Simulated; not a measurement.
`CC(C)[O][Ge]([Cl])([Cl])[O]C(C)C` → 6 C• + 2 Cl• + Ge• + 14 H• + 2 O•  (atomization)

Computed with an electronic-structure code on PBE0-D4/def2-TZVP structures; ΔE is electronic, products minus reactants. CCSD(T)/CBS adds triple-zeta CCSD(T) − MP2 to the extrapolated MP2 energy (def2 sets, frozen cores). This one scheme is used for every species, atoms too. Functionals use def2-TZVPP. B3LYP here is the variant with VWN-RPA as its local correlation; programs differ in this. HSE06 is defined as in plane-wave codes. Open shells (•) are unrestricted, without spin–orbit coupling. Spin–orbit coupling would lower the free atoms: a little for C, Cl, O; clearly for Ge. Bonds to Ge are less sure, by a few kJ/mol each and by 10 to 20 or more in all where they break to atoms, as the def2 sets lack core-valence functions. Scalar relativity is left out up to krypton. One conformer a species, not always the lowest.

| level | ΔE (eV) | difference from CCSD(T)/CBS |
| --- | --- | --- |
| LDA (SPW92) | 115.59 | 14.57 |
| revPBE-D4 | 100.39 | -0.63 |
| BLYP-D4 | 100.18 | -0.84 |
| r2SCAN-D4 | 101.29 | 0.27 |
| B97M-V | 101.30 | 0.28 |
| PBE0-D4 | 101.32 | 0.30 |
| B3LYP-D4 | 100.53 | -0.49 |
| r2SCANh-D4 | 100.73 | -0.29 |
| r2SCAN0-D4 | 99.94 | -1.08 |
| HSE06-D4 | 101.38 | 0.36 |
| BHLYP-D4 | 97.97 | -3.05 |
| CAM-B3LYP-D4 | 101.12 | 0.10 |
| ωB97X-V | 101.19 | 0.17 |
| ωB97M-V | 101.10 | 0.08 |
| B2PLYP | 99.62 | -1.40 |
| PBE-QIDH | 100.71 | -0.31 |
| PBE | 102.08 | 1.06 |
| revPBE | 98.23 | -2.79 |
| BLYP | 98.58 | -2.44 |
| r2SCAN | 101.07 | 0.05 |
| PBE0 | 100.65 | -0.37 |
| B3LYP | 99.32 | -1.70 |
| r2SCANh | 100.50 | -0.52 |
| r2SCAN0 | 99.68 | -1.34 |
| HSE06 | 100.75 | -0.27 |
| BHLYP | 97.04 | -3.98 |
| CAM-B3LYP | 100.43 | -0.59 |
| HF/def2-SVP | 75.14 | -25.88 |
| MP2/def2-SVP | 97.61 | -3.41 |
| CCSD/def2-SVP | 95.32 | -5.70 |
| CCSD(T)/def2-SVP | 96.35 | -4.67 |
| HF/def2-TZVPP | 74.23 | -26.79 |
| MP2/def2-TZVPP | 100.53 | -0.49 |
| SCS-MP2/def2-TZVPP | 99.69 | -1.33 |
| CCSD/def2-TZVPP | 97.23 | -3.79 |
| CCSD(T)/def2-TZVPP | 98.76 | -2.26 |
| HF/def2-QZVPP | 74.30 | -26.72 |
| SCS-MP2/def2-QZVPP | 101.19 | 0.17 |
| HF/CBS(def2) | 74.32 | -26.70 |
| MP2/CBS(def2) | 102.79 | 1.77 |
| CCSD(T)/CBS | 101.02 | 0 |

Largest T1 diagnostic among the species: 0.011.

Leaving LDA and LC-ωPBE aside and taking each functional with its dispersion term where it has one, the values, not all of them listed here, spread over 4.88 eV, from BHLYP-D4 to PBE-D4. LDA lies +13.51 eV from PBE without D4, its usual overbinding. In def2-TZVPP, CCSD(T) changes the Hartree–Fock value by +24.53 eV (the triples alone add +1.53 eV) and MP2 changes it by +26.30 eV; breaking electron pairs costs correlation energy, which Hartree–Fock lacks. From BLYP to BHLYP (50 % exact exchange), in def2-TZVPP and without D4, ΔE moves by −1.54 eV: exact exchange takes away binding that semilocal exchange gives to molecules.

For atomizations the MP2-based limit and the directly extrapolated one differ by several kJ/mol either way, and by 10 to 25 for some Ge, Se and Sn compounds, so smaller differences from it don't rank the levels.

Wall times of runs on species here (25 atoms): PBE0-D4/def2-TZVPP single point, 2.2 s; LC-wPBE/def2-TZVPP single point, 2.3 s; r2SCAN-D4/def2-TZVPP single point, 2.6 s; B97M-V/def2-TZVPP single point, 2.9 s; CCSD(T)/def2-SVP single point, 4.5 s; CCSD(T)/def2-TZVPP single point, 67 s. They ran on one NVIDIA H100 GPU, with 11 threads of AMD EPYC 7R13. The hosts were shared, so the times are rough. The program was a development build.
